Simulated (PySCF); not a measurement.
CH₇ClGeSi, SMILES Cl[SiH2][CH2][GeH3]. Atoms are numbered in the order given.

```xyz
11

Si     1.2413    -1.1474     0.3716
Cl     2.0445     0.7381     0.7791
C     -0.1697    -0.9623    -0.8397
Ge    -1.5052     0.4170    -0.3574
H      0.7590    -1.7192     1.6574
H      2.3395    -1.9926    -0.1715
H     -0.6882    -1.9338    -0.9175
H      0.2246    -0.7204    -1.8401
H     -0.9615     1.8176    -0.6874
H     -1.8223     0.3267     1.1495
H     -2.8001     0.1676    -1.1598
```

Geometry optimised at B3LYP-D3(BJ)/def2-SVP. The structure was generated by enumeration, and PubChem lists no compound with its InChIKey, so it may never have been made. The values are those of a single conformer.

All values below come from PBE/def2-TZVP (PySCF).

ESP charges are fitted to the potential on shells at 1.4 to 2.0 van der Waals radii. Atomic charges (e):

| atom | meta-Löwdin | ESP fit | Mulliken | IAO | Löwdin |
|---|---|---|---|---|---|
| Si1 | 0.65 | 0.18 | 0.31 | 0.78 | -0.05 |
| Cl2 | -0.30 | -0.14 | -0.24 | -0.32 | 0.20 |
| C3 | -0.64 | -0.27 | -0.41 | -0.80 | -0.58 |
| Ge4 | 0.31 | 0.15 | 0.08 | 0.43 | 0.35 |
| H5 | -0.09 | -0.02 | -0.02 | -0.12 | -0.03 |
| H6 | -0.09 | -0.03 | -0.02 | -0.11 | -0.03 |
| H7 | 0.14 | 0.13 | 0.14 | 0.17 | 0.15 |
| H8 | 0.14 | 0.12 | 0.15 | 0.17 | 0.15 |
| H9 | -0.04 | -0.02 | 0.01 | -0.06 | -0.05 |
| H10 | -0.05 | -0.03 | 0.00 | -0.07 | -0.05 |
| H11 | -0.05 | -0.05 | 0.00 | -0.07 | -0.05 |
